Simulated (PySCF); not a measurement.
A small calculation by hand: chemical shift, span and skew from a shielding tensor

Al(H)(F)2(OH2) (AlF₂H₃O), SMILES O.[F][AlH][F] (of its parts, which are bonded in the computed structure), neutral, multiplicity 1. Atoms are numbered in the order given.

```xyz
7

Al    -0.4603    -0.3613     0.0000
H     -2.0092    -0.5971     0.0000
F      0.4106    -0.6060     1.4199
F      0.4106    -0.6060    -1.4199
O     -0.0517     1.5886     0.0000
H      0.5077     1.7464     0.7808
H      0.5077     1.7464    -0.7808
```

The structure is a stationary point at B3LYP-D3(BJ)/def2-SVP.

GIAO shieldings from KT2/pcSseg-1 run with PySCF, non-relativistic, no solvent. The symmetric part of the tensor of F3 has the principal values 264.6, 298.8, 436.1 ppm. The same nucleus in CFCl3 has σ = 127.1 ppm at this level (PySCF, at its B3LYP-D3(BJ)/def2-TZVP geometry).

### Question
Work out the isotropic shielding, the ¹⁹F shift against CFCl3, the span and the skew.

### Answer

σ(iso) = (σ11 + σ22 + σ33)/3 = 333.2 ppm. δ = σ(ref) − σ(iso) = 127.1 − (333.2) = -206.1 ppm.
Span Ω = σ33 − σ11 = 171.5 ppm. Skew κ = 3(σ(iso) − σ22)/Ω = 0.60. Tumbling in solution averages the tensor to δ; in a static solid the shielding alone would spread this spin-1/2 line over Ω.
